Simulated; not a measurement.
The numbers below are computed, except where a source is named.
Removal energies from the meitnerium ion Mt36+, [Xe] 4f14 5d(3/2: 4, 5/2: 1), by Delta-SCF beside the eigenvalue of the level emptied. Code: a radial shooting solver on a logarithmic mesh with Libxc functionals. Model: Dirac Kohn-Sham, BLYP, spin-unpolarised, spherical densities, finite nucleus; Fermi nuclear charge, rms radius of each element as measured or else 0.836 A^(1/3) + 0.57 fm. Sub-shells are occupied by j as written (lower j first in brackets).

removed from                                       final configuration  Delta-SCF (eV)  -eigenvalue (eV)
5d5/2                                     [Xe] 4f14 5d(3/2: 4, 5/2: 0)          1236.1            1215.6
5d3/2                                     [Xe] 4f14 5d(3/2: 3, 5/2: 1)          1271.1            1250.1
5p3/2         [Kr] 4d10 4f14 5s2 5p(1/2: 2, 3/2: 3) 5d(3/2: 4, 5/2: 1)          1427.0            1405.4
5p1/2         [Kr] 4d10 4f14 5s2 5p(1/2: 1, 3/2: 4) 5d(3/2: 4, 5/2: 1)          1636.3            1612.0

Time and hardware: 5 timed runs behind this took 0.18 s of wall time each, on one thread (processor not recorded).
